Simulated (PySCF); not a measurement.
# Electronic absorption of Cu(THT)F

Cu(THT)F, C4H8CuFS (singlet state).
Bonds: Cu1–S2, Cu1–F15, S2–C3, S2–C6, C3–C4, C4–C5, C5–C6. Hydrogens: H7, H8 on C3; H9, H10 on C4; H11, H12 on C5; H13, H14 on C6.

Computed, not measured: PySCF 2.14.0, density-fitted response routines, TDDFT CAM-B3LYP/def2-SVPD, vertical, gas phase, core orbitals frozen in the response. Isolated species at its PBE0-D3(BJ)/def2-SVP geometry, gas phase.

Task: List the vertical singlet excitations with oscillator strengths and describe the spectrum.

Result: 

| state | λ (nm) | E (eV) | f | \|μ\| (D) | main configurations (H = HOMO, L = LUMO) |
| --- | --- | --- | --- | --- | --- |
| S1 | 251.3 | 4.93 | 0.013 | 0.82 | H→L (62%), H→L+1 (21%) |
| S2 | 242.3 | 5.12 | 0.0047 | 0.50 | H-1→L (31%), H-1→L+1 (16%), H-1→L+3 (15%) |
| S3 | 237.7 | 5.21 | 0.015 | 0.86 | H-2→L (30%), H→L+1 (20%) |
| S4 | 235.9 | 5.26 | 0.013 | 0.80 | H-2→L+1 (24%), H-1→L+1 (15%), H→L+1 (14%) |
| S5 | 235.2 | 5.27 | 0.017 | 0.91 | H-1→L (29%), H-1→L+1 (26%), H-2→L+1 (12%) |
| S6 | 221.1 | 5.61 | 0.0088 | 0.64 | H-2→L (21%), H-1→L+2 (14%), H-2→L+1 (13%) |
| S7 | 216.9 | 5.72 | 0.021 | 0.99 | H-3→L (34%), H→L+2 (34%) |
| S8 | 215.3 | 5.76 | 0.0049 | 0.47 | H-4→L (30%), H-4→L+3 (11%) |
| S9 | 214.2 | 5.79 | 0.0030 | 0.37 | H-4→L (28%), H-3→L+1 (16%) |
| S10 | 212.0 | 5.85 | 0.0023 | 0.32 | H-4→L+1 (33%), H-3→L+1 (23%), H-3→L (13%) |
| S11 | 210.2 | 5.90 | 0.030 | 1.15 | H→L+2 (17%), H-3→L (16%), H-3→L+1 (15%) |
| S12 | 206.2 | 6.01 | 0.0003 | 0.12 | H-2→L+2 (62%) |
| S13 | 197.1 | 6.29 | 0.029 | 1.10 | H-1→L+2 (25%), H-5→L (18%) |
| S14 | 196.3 | 6.32 | 0.021 | 0.94 | H-5→L (23%), H-5→L+1 (21%), H-1→L+2 (9%) |
| S15 | 190.8 | 6.50 | 0.0079 | 0.57 | H-3→L+2 (43%), H-4→L+2 (15%) |

Triplets, Tamm–Dancoff:

```csv
state,E (eV),λ (nm),"main configurations (H = HOMO, L = LUMO)"
T1,4.37,283.7,"H→L (24%), H→L+1 (22%), H→L+3 (17%)"
T2,4.64,267.4,"H→L (45%), H→L+1 (36%)"
T3,4.84,256.1,"H-1→L (25%), H-1→L+1 (20%), H-1→L+3 (17%)"
T4,4.95,250.3,"H-2→L (24%), H-2→L+1 (19%), H-2→L+3 (17%)"
```

The lowest singlet comes at 251 nm (476 kJ/mol) in the ultraviolet; it is weak; its leading configuration is HOMO→LUMO (62%). The largest oscillator strength of a single state is 0.030. For S1 the Löwdin share of copper is 69% in HOMO and 22% in LUMO. Orbital energies (eV): HOMO-3 -9.29, HOMO-2 -8.56, HOMO-1 -8.46, HOMO -8.11, LUMO 0.23, LUMO+1 0.34, LUMO+2 0.86. The oscillator strengths of these states sum to 0.189; summed over the whole spectrum of an exact calculation they would give the number of electrons, 86 (Thomas–Reiche–Kuhn). Of the 15 states listed, 8 reach f = 0.01 and 1 stays under 0.0005. No computed singlet lies in the visible range (380 to 750 nm); the lowest, at 251 nm, stands 1.67 eV above its violet end (3.26 eV). Only the lowest 15 singlets were computed, as vertical energies without vibronic structure.

Hardware: Arm Neoverse V1, one thread (shared host). Cost: 95 s (with the writing of density and orbital grids), 1.2 GiB resident at most.
